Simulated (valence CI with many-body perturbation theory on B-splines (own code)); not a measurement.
## Cf⁵⁸⁺: input, log and results

Computed by valence CI with perturbative core correlation (CI+MBPT): four valence electrons over a frozen Dirac-Fock core [Kr], a basis of 9 s, 9 p, 10 d, 8 f, 5 g, 3 h, 1 i functions for each j, with the one-electron correlation potential Σ1 (screened to all orders), the two-electron term Σ2, the three-electron term Σ3, Breit, model QED; selected single and double excitations, second order for the rest (own B-spline code, finite nucleus).

Command, and the settings that its task file holds:

```sh
python run_cv.py task.json out
```

```
atom Cf  Z=98  mass_number=251  rms_radius_fm=5.8435
core [Kr]
valence 4d4
avg = 1
basis = L
breit = 1
cap = 40000
capref = 1200
cscale = 1
de = 0.0
dress = 0
eps = 2e-08
h = 0.27
hh = 1
l2 = 3
lcore = 6
maxit = 60
n2 = 5
natural = 1
nlev = 60
nno = [6, 6, 7, 6, 4, 3, 1]
nroot = 26
nsp = [3, 3, 3, 2, 1, 0, 0]
pt2 = 1
qed = 1
rpa = 1
s1 = 1
s2 = 1
s3 = 1
screen = 1
tol = 2e-05
```

It took 2 min on 1 thread of Intel(R) Xeon(R) Platinum 8488C (Sapphire Rapids), on a shared host.

Log. The first blocks belong to the next ion, which gives the ionisation energy. Fields: 2J, parity (1 odd), roots, reference size, generating configurations, candidates as configurations/state functions, variational space P, stored matrix elements, Davidson steps; e2 is the range of second-order energies in hartree. The first line gives the box (bohr), its intervals, the orbitals and the steps of their self-consistent field. Window is the range of levels sought, series limit the energy at which the first omitted orbital would enter, core excitation an estimate of the first excitation out of the core, left out the lowest levels not solved, and shifts from estimates the range by which levels moved from their first estimate, all in cm⁻¹.

```
rmax 2.5 intervals 56 orbitals 81 references ['4d4', '4d3 4f', '4d2 4f2', '4d3 5s', '4d 4f3'] scf 3 t 1.3
2J=3 par=0 roots 2 ref 38 generators 3 cand 3050/7524 P 1226/3083 nnz 2.8e+06 it 4
2J=3 par=0 roots 2 ref 38 generators 6 cand 4779/12322 P 1760/4540 nnz 5.4e+06 it 4
   second order: generators 10 cand 7000/17534 e2 -0.00002 -0.00001
reference levels 697, estimated 31, window 1641471 1/cm; series limit 18820711, core excitation 2051838
2J=0 par=0 roots 4 ref 26 generators 8 cand 13779/34145 P 3017/5930 nnz 6.4e+06 it 5
2J=0 par=0 roots 4 ref 26 generators 10 cand 11997/30740 P 4006/8376 nnz 1e+07 it 5
   second order: generators 11 cand 11008/28294 e2 -0.00004 -0.00001
2J=2 par=0 roots 3 ref 44 generators 5 cand 13557/93962 P 1481/7997 nnz 1.5e+07 it 4
2J=2 par=0 roots 3 ref 44 generators 10 cand 14065/94825 P 3146/16396 nnz 5.5e+07 it 5
   second order: generators 10 cand 12400/86426 e2 -0.00006 -0.00004
2J=8 par=0 roots 5 ref 85 generators 5 cand 12306/160897 P 961/7988 nnz 1.6e+07 it 4
2J=8 par=0 roots 5 ref 85 generators 11 cand 14772/182938 P 2955/24443 nnz 1.3e+08 it 5
   second order: generators 13 cand 12778/166483 e2 -0.00014 -0.00007
2J=4 par=0 roots 6 ref 78 generators 7 cand 13894/142680 P 1074/7996 nnz 1.5e+07 it 6
2J=4 par=0 roots 6 ref 78 generators 11 cand 14707/146821 P 3447/24806 nnz 1.2e+08 it 9
   second order: generators 12 cand 12334/130011 e2 -0.00010 -0.00004
2J=6 par=0 roots 4 ref 77 generators 5 cand 13908/166273 P 953/7994 nnz 1.6e+07 it 4
2J=6 par=0 roots 4 ref 77 generators 10 cand 14794/175729 P 2859/24215 nnz 1.3e+08 it 5
   second order: generators 11 cand 12888/159508 e2 -0.00011 -0.00007
2J=10 par=0 roots 2 ref 63 generators 2 cand 4314/30393 P 943/7991 nnz 1.7e+07 it 4
2J=10 par=0 roots 2 ref 63 generators 6 cand 14527/169148 P 2668/21955 nnz 1.1e+08 it 5
   second order: generators 8 cand 12802/155184 e2 -0.00007 -0.00007
2J=12 par=0 roots 2 ref 54 generators 2 cand 3843/23859 P 1216/7997 nnz 1.6e+07 it 4
2J=12 par=0 roots 2 ref 54 generators 6 cand 13718/142715 P 2816/18572 nnz 7.7e+07 it 5
   second order: generators 8 cand 12118/132140 e2 -0.00006 -0.00005
left out: unestimated 2611824, estimated 2002286, shifts from estimates -84 to 62
operators 3.6
```

The Davidson iterations converged.

No measured spectrum was set against this ion. As an estimate, large intervals hold to a few tenths of a per cent, small ones and those within an open d or f shell to about a per cent. The list stops below the first excitations out of the core. Only levels of the ground parity were solved; by the run's estimate the other parity begins above the list, which can be wrong where configurations are misplaced.

```
Valence energy                            : -569.4768 hartree
Ionisation energy                         : 3748.5 eV (NIST: 3747 ± 6 eV (theoretical))
Reference configurations for the orbitals : 4d4, 4d3 4f, 4d2 4f2, 4d3 5s, 4d 4f3
Radial orbitals                           : 81
Box radius                                : 2.531 bohr
Largest variational space                 : 24806
Lowest levels                             : (4d3/2^4) J=0 0.00, (4d3/2^3 4d5/2) J=1 75.20, (4d3/2^3 4d5/2) J=4 82.56, (4d3/2^3 4d5/2) J=2 84.64, (4d3/2^3 4d5/2) J=3 86.30, (4d3/2^2 4d5/2^2) J=2 [a] 155.19, (4d3/2^2 4d5/2^2) J=0 [a] 155.56, (4d3/2^2 4d5/2^2) J=4 [a] 157.65, (4d3/2^2 4d5/2^2) J=3 [a] 158.48, (4d3/2^2 4d5/2^2) J=5 160.84, (4d3/2^2 4d5/2^2) J=6 162.93, (4d3/2^2 4d5/2^2) J=1 163.83, (4d3/2^2 4d5/2^2) J=3 [b] 165.14, (4d3/2^2 4d5/2^2) J=4 [b] 166.13 eV
```

Levels are named by their leading jj configuration (3d3/2^4 stands for four electrons in 3d with j = 3/2), which in mixed levels can hold well under half, so a name can repeat and another be missing. Letters in brackets count levels of one name in rising energy.
